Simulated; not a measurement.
Start from `C[S][Zn][Cl]` and change one element to get `C[S][Zn][F]`.

PBE0-D4/def2-TZVP geometries, multiplicity 1. Each molecule was computed in one conformer, which needn't be the lowest.

Scalar relativity is left out up to krypton.

```json
{"property": "LUMO energy (B3LYP/def2-TZVPP) / eV", "`C[S][Zn][Cl]`": "-1.45"}
{"property": "size of the dipole moment (PBE/def2-TZVPP) / D", "`C[S][Zn][Cl]`": "2.16"}
{"property": "HOMO energy (PBE/def2-TZVPP) / eV", "`C[S][Zn][Cl]`": "-5.91"}
{"property": "HOMO–LUMO gap (ωB97M-V/def2-TZVPP) / eV", "`C[S][Zn][Cl]`": "9.78"}
{"property": "LUMO energy (PBE0/def2-TZVPP) / eV", "`C[S][Zn][Cl]`": "-1.15"}
{"property": "HOMO energy (B3LYP/def2-TZVPP) / eV", "`C[S][Zn][Cl]`": "-6.86"}
```

Problem. What does the change do to each property? (Estimate.)

Solution. The calculation gave: 
```tsv
property	`C[S][Zn][F]`	shift
LUMO energy (B3LYP/def2-TZVPP) / eV	-1.57	-0.12
size of the dipole moment (PBE/def2-TZVPP) / D	2.55	0.39
HOMO energy (PBE/def2-TZVPP) / eV	-5.96	-0.05
HOMO–LUMO gap (ωB97M-V/def2-TZVPP) / eV	9.76	-0.02
LUMO energy (PBE0/def2-TZVPP) / eV	-1.24	-0.09
HOMO energy (B3LYP/def2-TZVPP) / eV	-6.93	-0.07
```

Dipoles are sizes alone; their direction can turn.

B3LYP here is the variant with VWN-RPA as its local correlation; programs differ in this.

Positive LUMOs are unbound, so they and the gaps depend on the basis.

Wall-clock times of runs on species here (7 atoms): PBE0-D4/def2-TZVPP single point (2 runs), 2 to 2.2 s each; B97M-V/def2-TZVPP single point (2 runs), 4.2 to 6.5 s each; PBE0-D4/def2-TZVP relaxation (2 runs), 20 to 31 s each; PBE0-D4/def2-TZVP vibrational analysis (2 runs), 54 to 71 s each. They ran on 4 threads of Arm Neoverse V2 or Intel Xeon 6975P-C. The hosts were shared with other jobs. The program was a development build.
